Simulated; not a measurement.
Relaxation of C2H6Cl2Si (intended: SMILES C[Si@H](Cl)CCl; torsions set: Cl3-Si2-C4-Cl5 = 180 deg, H6-C1-Si2-Cl3 = -120 deg). Method: B3LYP (VWN5)/def2-TZVP, restricted.

Input:
```yaml
crystal:
  periodic: [false, false, false]
  atoms:
    - { symbol: C, position_ang: [-1.438, -0.5807, 0.1435] }
    - { symbol: Si, position_ang: [0.1405, 0.2496, 0.6931] }
    - { symbol: Cl, position_ang: [-0.2989, 2.1676, 1.4105] }
    - { symbol: C, position_ang: [1.3128, 0.3706, -0.7556] }
    - { symbol: Cl, position_ang: [1.6839, -1.2592, -1.3622] }
    - { symbol: H, position_ang: [-1.5916, -1.5083, 0.7321] }
    - { symbol: H, position_ang: [-1.3665, -0.8338, -0.9342] }
    - { symbol: H, position_ang: [-2.2931, 0.1069, 0.3065] }
    - { symbol: H, position_ang: [0.7619, -0.5459, 1.7622] }
    - { symbol: H, position_ang: [0.839, 0.9649, -1.5636] }
    - { symbol: H, position_ang: [2.25, 0.8683, -0.4322] }
basis:
  gaussian: { orbitals: def2-TZVP }
hamiltonian:
  xc: b3lyp5
magnetization:
  spin_polarized: false
relax:
  f_tol: 0.004
  max_steps: 150
  escape_saddle: false
```

Output:

```
[...]
mean field evaluation 96: about -35093.2646 eV, gradient 4.0e0 eV
mean field -35093.39098057 eV, -1289.6583313812 hartree, gradient 2.0e-5 eV, S^2 0.000000; 0 other end points of the search recorded, 0 dependent functions left out
the calculation of the forces begins
reference -35093.39127310 eV, -1289.6583421316 hartree; 33, 33 occupied and 176, 176 virtual orbitals, 1411 factors
relax step  13: F+E_penalty+E_count = -35093.39098057 eV  Δ(F+E_penalty+E_count) = -5.886e-3 eV  max|allowed force component| = 1.876e-1 eV/Å  Δτ_max = 0.0980 Å  (30 SCF iters, accepted)
these checks for a lower state are left out or cut short: starts, cluster_reference, orbital_swaps, neighbouring_geometries, increment
integrals: 0.16 GiB planned
1411 factors; their error is unknown
mean field: 1.35 GiB planned
mean field -35093.39367054 eV, -1289.6584302356 hartree, gradient 1.9e-5 eV, S^2 0.000000; 0 other end points of the search recorded, 0 dependent functions left out
the calculation of the forces begins
reference -35093.39396414 eV, -1289.6584410254 hartree; 33, 33 occupied and 176, 176 virtual orbitals, 1411 factors
relax step  14: F+E_penalty+E_count = -35093.39367054 eV  Δ(F+E_penalty+E_count) = -2.690e-3 eV  max|allowed force component| = 4.024e-1 eV/Å  Δτ_max = 0.1463 Å  (28 SCF iters, accepted)
these checks for a lower state are left out or cut short: starts, cluster_reference, orbital_swaps, neighbouring_geometries, increment
integrals: 0.16 GiB planned
1411 factors; their error is unknown
mean field: 1.35 GiB planned
mean field -35093.42245013 eV, -1289.6594878662 hartree, gradient 1.8e-5 eV, S^2 0.000000; 0 other end points of the search recorded, 0 dependent functions left out
the calculation of the forces begins
reference -35093.42274117 eV, -1289.6594985618 hartree; 33, 33 occupied and 176, 176 virtual orbitals, 1411 factors
relax step  15: F+E_penalty+E_count = -35093.42245013 eV  Δ(F+E_penalty+E_count) = -2.878e-2 eV  max|allowed force component| = 6.754e-2 eV/Å  Δτ_max = 0.1913 Å  (28 SCF iters, accepted)
these checks for a lower state are left out or cut short: starts, cluster_reference, orbital_swaps, neighbouring_geometries, increment
integrals: 0.16 GiB planned
1411 factors; their error is unknown
mean field: 1.35 GiB planned
mean field -35093.39746016 eV, -1289.6585695018 hartree, gradient 2.3e-5 eV, S^2 0.000000; 0 other end points of the search recorded, 0 dependent functions left out
the calculation of the forces begins
reference -35093.39775078 eV, -1289.6585801817 hartree; 33, 33 occupied and 176, 176 virtual orbitals, 1411 factors
relax step  16: F+E_penalty+E_count = -35093.39746016 eV  Δ(F+E_penalty+E_count) = +2.499e-2 eV  max|allowed force component| = 5.539e-1 eV/Å  Δτ_max = 0.2000 Å  (28 SCF iters, rejected (line search))
these checks for a lower state are left out or cut short: starts, cluster_reference, orbital_swaps, neighbouring_geometries, increment
integrals: 0.16 GiB planned
1411 factors; their error is unknown
mean field: 1.35 GiB planned
mean field evaluation 128: about -35093.4287 eV, gradient 2.3e-3 eV
mean field -35093.42867164 eV, -1289.6597165025 hartree, gradient 2.0e-5 eV, S^2 0.000000; 0 other end points of the search recorded, 0 dependent functions left out
the calculation of the forces begins
reference -35093.42896154 eV, -1289.6597271561 hartree; 33, 33 occupied and 176, 176 virtual orbitals, 1411 factors
relax step  17: F+E_penalty+E_count = -35093.42867164 eV  Δ(F+E_penalty+E_count) = -6.222e-3 eV  max|allowed force component| = 1.622e-2 eV/Å  Δτ_max = 0.1000 Å  (30 SCF iters, accepted)
these checks for a lower state are left out or cut short: starts, cluster_reference, orbital_swaps, neighbouring_geometries, increment
integrals: 0.16 GiB planned
1411 factors; their error is unknown
mean field: 1.35 GiB planned
mean field -35093.43052717 eV, -1289.6597846919 hartree, gradient 2.0e-5 eV, S^2 0.000000; 0 other end points of the search recorded, 0 dependent functions left out
the calculation of the forces begins
reference -35093.43081705 eV, -1289.6597953448 hartree; 33, 33 occupied and 176, 176 virtual orbitals, 1411 factors
relax step  18: F+E_penalty+E_count = -35093.43052717 eV  Δ(F+E_penalty+E_count) = -1.856e-3 eV  max|allowed force component| = 1.430e-1 eV/Å  Δτ_max = 0.0975 Å  (29 SCF iters, accepted)
these checks for a lower state are left out or cut short: starts, cluster_reference, orbital_swaps, neighbouring_geometries, increment
integrals: 0.16 GiB planned
1411 factors; their error is unknown
mean field: 1.35 GiB planned
mean field -35093.43208985 eV, -1289.6598421195 hartree, gradient 2.0e-5 eV, S^2 0.000000; 0 other end points of the search recorded, 0 dependent functions left out
the calculation of the forces begins
reference -35093.43237932 eV, -1289.6598527571 hartree; 33, 33 occupied and 176, 176 virtual orbitals, 1411 factors
relax step  19: F+E_penalty+E_count = -35093.43208985 eV  Δ(F+E_penalty+E_count) = -1.563e-3 eV  max|allowed force component| = 5.522e-2 eV/Å  Δτ_max = 0.0371 Å  (31 SCF iters, accepted)
these checks for a lower state are left out or cut short: starts, cluster_reference, orbital_swaps, neighbouring_geometries, increment
integrals: 0.16 GiB planned
1411 factors; their error is unknown
mean field: 1.35 GiB planned
mean field -35093.43258121 eV, -1289.6598601767 hartree, gradient 2.0e-5 eV, S^2 0.000000; 0 other end points of the search recorded, 0 dependent functions left out
the calculation of the forces begins
reference -35093.43287076 eV, -1289.6598708171 hartree; 33, 33 occupied and 176, 176 virtual orbitals, 1411 factors
relax step  20: F+E_penalty+E_count = -35093.43258121 eV  Δ(F+E_penalty+E_count) = -4.914e-4 eV  max|allowed force component| = 9.530e-3 eV/Å  Δτ_max = 0.0168 Å  (31 SCF iters, accepted)
these checks for a lower state are left out or cut short: starts, cluster_reference, orbital_swaps, neighbouring_geometries, increment
integrals: 0.16 GiB planned
1411 factors; their error is unknown
mean field: 1.35 GiB planned
mean field -35093.43263898 eV, -1289.6598622995 hartree, gradient 2.0e-5 eV, S^2 0.000000; 0 other end points of the search recorded, 0 dependent functions left out
the calculation of the forces begins
reference -35093.43292852 eV, -1289.6598729398 hartree; 33, 33 occupied and 176, 176 virtual orbitals, 1411 factors
relax step  21: F+E_penalty+E_count = -35093.43263898 eV  Δ(F+E_penalty+E_count) = -5.777e-5 eV  max|allowed force component| = 4.463e-3 eV/Å  Δτ_max = 0.0095 Å  (32 SCF iters, accepted)
these checks for a lower state are left out or cut short: starts, cluster_reference, orbital_swaps, neighbouring_geometries, increment
integrals: 0.16 GiB planned
1411 factors; their error is unknown
mean field: 1.35 GiB planned
mean field evaluation 160: about -35093.3608 eV, gradient 6.3e-4 eV
mean field -35093.43265454 eV, -1289.6598628712 hartree, gradient 2.0e-5 eV, S^2 0.000000; 0 other end points of the search recorded, 0 dependent functions left out
the calculation of the forces begins
reference -35093.43294408 eV, -1289.6598735117 hartree; 33, 33 occupied and 176, 176 virtual orbitals, 1411 factors
relax step  22: F+E_penalty+E_count = -35093.43265454 eV  Δ(F+E_penalty+E_count) = -1.556e-5 eV  max|allowed force component| = 2.590e-3 eV/Å  Δτ_max = 0.0097 Å  (31 SCF iters, accepted)
integrals: 0.16 GiB planned
1411 factors; their error is unknown
mean field: 1.35 GiB planned
mean field -35093.43265454 eV, -1289.6598628712 hartree, gradient 3.1e-5 eV, S^2 0.000000; 1 other end points of the search recorded, 0 dependent functions left out
the calculation of the forces begins
reference -35093.43294408 eV, -1289.6598735117 hartree; 33, 33 occupied and 176, 176 virtual orbitals, 1411 factors
Total energy: -35093.43294408 eV, -1289.6598735117 hartree
Atom 0 at    -1.466642    -0.617139     0.163448 Å, force    -0.002590    -0.001664     0.000029 eV/Å
Atom 1 at     0.155994     0.123939     0.694288 Å, force    -0.000140    -0.001025    -0.000937 eV/Å
Atom 2 at    -0.190002     1.939666     1.654940 Å, force     0.001080     0.001541     0.000587 eV/Å
Atom 3 at     1.284428     0.514213    -0.765372 Å, force     0.000164    -0.001599     0.002117 eV/Å
Atom 4 at     1.709453    -1.034071    -1.609870 Å, force    -0.000345     0.000555    -0.000115 eV/Å
Atom 5 at    -2.097017    -0.816240     1.032206 Å, force     0.000859    -0.000019    -0.001945 eV/Å
Atom 6 at    -1.297012    -1.559475    -0.361988 Å, force    -0.000002     0.001363     0.000899 eV/Å
Atom 7 at    -2.008227     0.057544    -0.502694 Å, force     0.001695    -0.001141     0.001275 eV/Å
Atom 8 at     0.880646    -0.743976     1.644444 Å, force    -0.000830     0.000698    -0.000876 eV/Å
Atom 9 at     0.809281     1.162007    -1.500449 Å, force    -0.000012     0.000492    -0.000584 eV/Å
Atom 10 at     2.219097     0.973532    -0.448854 Å, force     0.000119     0.000800    -0.000450 eV/Å
Dipole moment:    -0.146146    -0.004795    -0.070639 e Å
```

Vibrations at the relaxed geometry, end of the output:

```
Atom 3 at     1.284428     0.514213    -0.765372 Å, force     0.000175    -0.001620     0.002143 eV/Å
Atom 4 at     1.709453    -1.034071    -1.609870 Å, force    -0.000358     0.000643    -0.000064 eV/Å
Atom 5 at    -2.097017    -0.816240     1.032206 Å, force     0.000862    -0.000032    -0.001969 eV/Å
Atom 6 at    -1.297012    -1.559475    -0.361988 Å, force    -0.000099     0.001332     0.000958 eV/Å
Atom 7 at    -2.008227     0.057544    -0.502694 Å, force     0.001715    -0.001118     0.001283 eV/Å
Atom 8 at     0.880646    -0.743976     1.644444 Å, force    -0.000843     0.000696    -0.000873 eV/Å
Atom 9 at     0.809281     1.162007    -1.500449 Å, force    -0.000021     0.000466    -0.000599 eV/Å
Atom 10 at     2.219097     0.973532    -0.448854 Å, force     0.000142     0.000815    -0.000445 eV/Å
Dipole moment:    -0.146146    -0.004796    -0.070638 e Å
Vibrations: 71.98 115.25 152.61 180.97 225.71 238.36 504.41 624.76 639.35 687.04 733.01 770.54 829.78 851.58 909.76 1111.70 1197.49 1296.15 1439.40 1455.66 1457.52 2251.33 3033.73 3076.40 3108.45 3109.95 3134.95 cm⁻¹, zero-point energy 2.058624 eV
```

Outcome: the intended bonds are there; minimum. Bonds are judged by distance (1.2 times the sum of covalent radii, 1.32 for bridging hydrogen, 1.5 where pieces are held stiffly; atoms across a flat four-ring of two O, N, S or halogen bridges, and doubly bridged s-block atoms, are not joined).
